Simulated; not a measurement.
Species: the copernicium ion Cn12+. Configuration: [Rn] 5f(5/2: 6, 7/2: 7) 6d(3/2: 1, 5/2: 0) (not the ground configuration). Calculated with a radial shooting solver on a logarithmic mesh with Libxc functionals: Dirac Kohn-Sham, BLYP, spin-unpolarised, spherical densities, finite nucleus; Fermi nuclear charge, rms radius 6.07 fm (estimated from 0.836 A^(1/3) + 0.57 fm).

Normalised radial functions P(r) = r R(r) (large component), r in bohr:

```
   r/bohr * 6s1/2, o 5f7/2, + 6p3/2 (the largest magnitude, 1.31, reaches the edge; | marks zero, & curves that meet)
 0.001237                             &   *
 0.001905                             &   *
 0.002935                             &   *
 0.004557                             o+  *
 0.007019                             o &
  0.01081                            *o  +
  0.01679                         *   o    +
  0.02586                       *     o    +
  0.03983                           * |o +
  0.06185                         +   |   o *
  0.09526                      +      |     *  o
   0.1467                     *       |  +           o
   0.2278                       *     |        +  o
   0.3509                     &       |              *
   0.5406  o                 +      * |
   0.8394  *    o                     |                 +
    1.293               *     o       |                    +
    1.991                           *o|    +
    3.092                             &
```

6s1/2: eigenvalue -326.14 eV, 5 radial nodes at r = 0.0101, 0.0448, 0.117, 0.254, 0.526 bohr, <r> = 0.902 bohr, 90 % of the charge inside 1.26 bohr. 5f7/2: eigenvalue -265.64 eV, 1 radial node at r = 0.304 bohr, <r> = 0.696 bohr, 90 % of the charge inside 1.04 bohr. 6p3/2: eigenvalue -234.48 eV, 4 radial nodes at r = 0.0486, 0.135, 0.299, 0.636 bohr, <r> = 1.12 bohr, 90 % of the charge inside 1.57 bohr.

Cost: the calculation behind this took 0.29 s on one thread (processor not recorded).
